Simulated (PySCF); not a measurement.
# Dipole moment and polarisability of `CCC(CN)CN`

Compound: C5H14N2.
Cartesian coordinates in Å at the GFN2-xTB level; atoms count from 1:
```xyz
21
C5H14N2 angstrom
C     -2.3163   -0.3883   -0.3674
C     -0.8649   -0.8305   -0.5142
C      0.0352   -0.3830    0.6423
C      0.0798    1.1415    0.8351
N      0.5599    1.8491   -0.3454
C      1.4448   -0.9642    0.4642
N      1.9957   -0.6207   -0.8355
H     -2.7150   -0.7028    0.5955
H     -2.9242   -0.8355   -1.1509
H     -2.4178    0.6921   -0.4409
H     -0.8313   -1.9210   -0.5536
H     -0.4463   -0.4661   -1.4516
H     -0.3707   -0.7944    1.5749
H      0.7767    1.3646    1.6500
H     -0.9172    1.4835    1.1589
H     -0.0953    1.7281   -1.1105
H      0.6271    2.8426   -0.1507
H      2.0704   -0.6168    1.3062
H      1.3911   -2.0575    0.5245
H      1.9374    0.3886   -0.9509
H      2.9720   -0.8924   -0.8808
```

Level: PBE0/def2-SVPD (PySCF), static field, nuclei fixed, core orbitals frozen in the response. The polarisability tensor in these axes (au):

```
x   85.57 -0.69  0.18
y   -0.69 78.57  0.78
z    0.18  0.78 74.47
```

Diagonalise the tensor; give its mean and Δα, where Δα² is half the sum of the squared differences of the eigenvalues.

Principal values 74.32, 78.66 and 85.64 au; mean 79.54 au = 11.79 Å³ = 13.11 × 10⁻⁴⁰ C²·m²/J; Δα = 9.90 au (12 % of the mean).

What is the dipole moment, and where does it point?

(-0.50, 1.34, 1.03) D, 1.76 D in size, pointing from the negative to the positive side. Measured along this direction, the outermost atoms are H21 at the negative end and H15 at the positive end.

What depolarisation ratio follows for Rayleigh scattering of linearly polarised light, taking the static tensor?

ρ = 3Δα²/(45ᾱ² + 4Δα²) = 293.8/(284693 + 391.7) = 0.00103.

Form Σ f/ω² (atomic units) for the 6 lowest TDDFT singlets, given as eV and f, and set it beside the mean polarisability, which is this sum over all singlets: 5.85, 0.0016; 6.27, 0.0087; 6.44, 0.0079; 6.62, 0.0160; 6.86, 0.0059; 7.10, 0.0200.

They add up to 1.00 au, 1.3 % of the 79.54 au; the largest single term is 0.29 au, from the state at 7.10 eV. Terms in order: 0.03, 0.16, 0.14, 0.27, 0.09, 0.29 au. Higher excitations give the rest. The strengths listed sum to 0.060.

Give the eigenvalues of the traceless quadrupole moment Θ = ½Σq(3rr − r²1), origin at the centre of nuclear charge.

-5.37, 0.49, 4.89 D·Å. The values depend on the origin, since the dipole doesn't vanish. The electronic extent ⟨r²⟩ about the same centre is 911 bohr², a root-mean-square distance of 2.10 Å for the 58 electrons.

Estimate the molar refractivity from the static electronic polarisability.

Lorentz–Lorenz: R = (4π/3)N_A α = 2.5225 cm³/(mol·Å³) × 11.79 Å³ = 29.7 cm³/mol, in the limit of long wavelengths.

Geometry: GFN2-xTB, one conformer, isolated molecule.

Timing: the TDDFT PBE0/def2-SVPD run behind this (21 atoms in its input) took 76 s (wall time) on one thread of Intel Xeon Platinum 8259CL, with a peak memory of 1 GiB. The host was shared, so the time is rough.
